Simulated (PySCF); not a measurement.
Molfile (atoms numbered from 1):
```
C2H6BF3OSi
     RDKit          3D

 14 13  0  0  0  0  0  0  0  0999 V2000
    2.6751    0.9084    1.4208 F   0  0  0  0  0  0  0  0  0  0  0  0
    2.3014   -0.3698    1.4723 C   0  0  0  0  0  0  0  0  0  0  0  0
    3.3708   -1.1013    1.7219 F   0  0  0  0  0  0  0  0  0  0  0  0
    1.4562   -0.5021    2.4948 F   0  0  0  0  0  0  0  0  0  0  0  0
    1.7537   -0.7762    0.3130 O   0  0  0  0  0  0  0  0  0  0  0  0
    0.5973   -0.2643   -0.2448 B   0  0  0  0  0  0  0  0  0  0  0  0
   -0.3034    0.8093    0.4120 C   0  0  0  0  0  0  0  0  0  0  0  0
   -1.8221    0.0138    1.2246 Si  0  0  0  0  0  4  0  0  0  0  0  0
    0.3231   -0.7791   -1.3016 H   0  0  0  0  0  0  0  0  0  0  0  0
   -0.7226    1.4622   -0.3723 H   0  0  0  0  0  0  0  0  0  0  0  0
    0.1921    1.4315    1.1723 H   0  0  0  0  0  0  0  0  0  0  0  0
   -2.6076   -0.7476    0.2072 H   0  0  0  0  0  0  0  0  0  0  0  0
   -2.6880    1.0880    1.7971 H   0  0  0  0  0  0  0  0  0  0  0  0
   -1.4165   -0.9188    2.3160 H   0  0  0  0  0  0  0  0  0  0  0  0
  1  2  1  0
  2  3  1  0
  2  4  1  0
  2  5  1  0
  5  6  1  0
  6  7  1  0
  7  8  1  0
  6  9  1  0
  7 10  1  0
  7 11  1  0
  8 12  1  0
  8 13  1  0
  8 14  1  0
M  END
```

[PySCF 2.14: geometry: PBE0-D3(BJ)/def2-SVP; shielding tensors at PBE/pcSseg-1 (GIAO); single conformer; rapidly exchanging positions averaged; in vacuum; non-relativistic]

Referencing at the same level of theory: $^{13}$C (180.03 ppm), $^{1}$H (31.20 ppm), $^{29}$Si (334.61 ppm) against TMS; $^{19}$F (144.73 ppm) against CFCl3; $^{17}$O (334.63 ppm) against H2O; $^{11}$B (94.77 ppm) vs BF3·OEt2.

```tsv
atoms	nucleus	count	δ (ppm)
H9	$^{1}$H	1	?
O5	$^{17}$O	1	259.3
H10/H11	$^{1}$H	2	1.17
Si8	$^{29}$Si	1	?
F1/F3/F4	$^{19}$F	3	-81.7
H12/H13/H14	$^{1}$H	3	?
B6	$^{11}$B	1	50.7
C7	$^{13}$C	1	8.7
C2	$^{13}$C	1	132.6
```

**Question.** Fill in the missing shifts.

**Answer.** 
- H9: 5.37 ppm, hydrogen on a boron bonded to C, O
- H12/H13/H14: 4.10 ppm, hydrogen on a silicon bonded to C
- Si8: -76.2 ppm, silicon bonded to C, 3 H

Hydrogens on boron are broadened and split by $^{11}$B (spin 3/2, 80 %) and 10B (spin 3). A carbon bonded to boron is broadened by the quadrupolar boron nucleus and is often missing from a measured spectrum. Shifts are as computed. Against solution values, carbons near 30 ppm lie about +2 ppm off and those near 130 ppm about +2 ppm. Of 1211 compounds with measured shifts, 218 miss one by over three times the rms of a fit or turn the order of signals round; such compounds aren't used in these exercises. Unscaled 19F shifts against computed CFCl3 carry errors that often reach 10 to 50 ppm. Unscaled 17O shifts of doubly bonded oxygen tend to come out too high, by tens of ppm or more. Experimental scales use liquid or dissolved standards, which lie at an offset from isolated H2O (liquid H2O: subtract about 36 ppm).

Time and hardware: the PBE/pcSseg-1 NMR shielding run behind this (14 atoms in its input) needed 28 s on one thread of Arm Neoverse V2, with a peak memory of 0.72 GiB. The host was shared with other jobs, which can slow a run.
